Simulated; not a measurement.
Computed with an electronic-structure code on PBE0-D4/def2-TZVP structures; ΔE is electronic, products minus reactants. CCSD(T)/CBS adds triple-zeta CCSD(T) − MP2 to the extrapolated MP2 energy (def2 sets, frozen cores). DFT in def2-TZVPP. B3LYP here is the variant with VWN-RPA as its local correlation; programs differ in this. For Se outer-core shells are correlated without core-valence functions, which leaves a few kJ/mol of doubt a bond. Scalar relativity is left out up to krypton. One conformer a species, not always the lowest.

Reaction (formal exchange of groups at the Se–C bond): `[SeH]C1OCS1` + `[SiH3][SeH]` → `[SeH][SiH2][SeH]` + `C1OCS1`

**Question.** Is it downhill or uphill in electronic energy at CCSD(T)/CBS, and by how much? (An estimate is asked.)

**Answer.** Computed: Downhill: ΔE = -98.6 kJ/mol.

**Question.** What do these levels give: B3LYP-D4, ωB97X-V, PBE, SCS-MP2/def2-TZVPP, CCSD(T)/def2-TZVPP, CCSD/CBS(def2)? (Best estimate.)

**Answer.** The program gave: B3LYP-D4 -94.2, ωB97X-V -97.7, PBE -93.5, SCS-MP2/def2-TZVPP -93.7, CCSD(T)/def2-TZVPP -93.9, CCSD/CBS(def2) -102.0 kJ/mol.

Largest T1 diagnostic among the species: 0.012.

From PBE to PBE0 (25 % exact exchange), in def2-TZVPP and without D4, ΔE moves by −8.0 kJ/mol. In def2-TZVPP, CCSD(T) changes the Hartree–Fock value by +15.2 kJ/mol (the triples alone add +3.3 kJ/mol) and MP2 changes it by +14.4 kJ/mol.

Wall-clock times of runs on species here (6 to 9 atoms): PBE0-D4/def2-TZVPP single point (4 runs), 1.4 to 3.8 s each; CCSD(T)/def2-TZVPP single point (4 runs), 10 s to 3.8 min each. They ran on 2 to 4 threads of various Arm Neoverse and Intel Xeon processors (where recorded). Some hosts were shared, so the times are rough. The program was a development build.
